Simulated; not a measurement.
`[CH3][GaH][CH3]` + `C#COC=O` → `[CH3][GaH][CH]=O` + `C#COC`  (formal exchange of groups at a Ga–C bond)

Computed with an electronic-structure code on PBE0-D4/def2-TZVP structures; ΔE is electronic, products minus reactants. CCSD(T)/CBS is the MP2 limit (def2-TZVPP, def2-QZVPP) plus CCSD(T) − MP2 in def2-TZVPP, frozen cores. This one scheme is used for every species. Functionals use def2-TZVPP. HSE06 is defined as in plane-wave codes. For Ga outer-core shells are correlated without core-valence functions, which leaves a few kJ/mol of doubt a bond. Scalar relativity is left out up to krypton. Each species was taken in one conformer, which may not be the lowest.

| level | ΔE (eV) |
| --- | --- |
| PBE-D4 | 1.13 |
| PBE0 | 1.14 |
| r2SCANh | 1.19 |
| HSE06 | 1.14 |
| MP2/def2-TZVPP | 1.22 |
| CCSD/def2-TZVPP | 1.11 |
| HF/def2-QZVPP | 1.01 |
| CCSD/CBS(def2) | 1.10 |

(1) What does CCSD(T)/CBS give? (An estimate is asked.)

Largest T1 diagnostic among the species: 0.016.

Results:

(1) The program gave: +1.12 eV. The listed levels differ from it by 0.01, 0.02, 0.07, 0.02, 0.10, -0.01, -0.11, -0.02 eV.

In def2-TZVPP, CCSD(T) changes the Hartree–Fock value by +0.11 eV (the triples alone add +0.02 eV) and MP2 changes it by +0.20 eV. Leaving LDA and LC-ωPBE aside and taking each functional with its dispersion term where it has one, the values, not all of them listed here, spread over 0.15 eV, from BLYP-D4 to PBE-QIDH. LDA lies +0.14 eV from PBE without D4.

CCSD(T)/CBS has its own doubt, a few kJ/mol and more with outer-core shells, so smaller differences from it don't rank the levels.

Wall-clock times of runs on species here (7 to 10 atoms): BLYP-D4/def2-TZVPP single point (4 runs), 1.5 to 4.1 s each on 2 threads; LC-wPBE/def2-TZVPP single point (3 runs), 4.2 to 5.5 s each on 2 threads; CCSD(T)/def2-QZVPP single point (2 runs), 11 to 71 s each on one NVIDIA H100 GPU, with 2 threads; PBE0-D4/def2-TZVP vibrational analysis (2 runs), 84 s to 3.1 min each on 2 threads. The processor was Intel Xeon Platinum 8375C (where recorded). Some hosts and some GPUs were shared, and the program was a development build.
